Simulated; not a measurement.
Reactions of `[SiH3]OC=[N][GaH][Cl]`.

Gas-phase electronic energies from the program, PBE0-D4/def2-TZVP geometries. CCSD(T)/CBS is the MP2 limit (def2-TZVPP, def2-QZVPP) plus CCSD(T) − MP2 in def2-TZVPP, frozen cores. Double bonds are as drawn, so ΔE can hold a change between cis and trans. For Br, Ga outer-core shells are correlated without core-valence functions, which leaves a few kJ/mol of doubt a bond. Scalar relativity is left out up to krypton. One conformer a species, not always the lowest.

(1) Order these by ΔE at CCSD(T)/CBS, lowest first. (Best estimate.)
A. `[SiH3]O/C=[N]\[GaH][Cl]` + `BSC=C` → `B[S][GaH][Cl]` + `C=C/N=C/O[SiH3]`
B. `[SiH3]O/C=[N]\[GaH][Cl]` + `C=CC[SiH3]` → `[SiH3][CH2][GaH][Cl]` + `C=C/N=C/O[SiH3]`
C. `[SiH3]O/C=[N]\[GaH][Cl]` + `C=CBr` → `[Cl][GaH][Br]` + `C=C/N=C/O[SiH3]`

Largest T1 diagnostic: 0.015, for `[SiH3]O/C=[N]\[GaH][Cl]`.

Results:

(1) C (-1.20 eV), A (-0.51 eV), B (+0.21 eV).

Wall times of runs on species here: PBE0-D4/def2-TZVP vibrational analysis (7 runs), 29 s to 3.1 min each. They ran on 2 to 4 threads of various AMD EPYC, Arm Neoverse and Intel Xeon processors (where recorded), plus one NVIDIA H100 GPU for one of the runs. Some shared hosts and GPUs; development build.
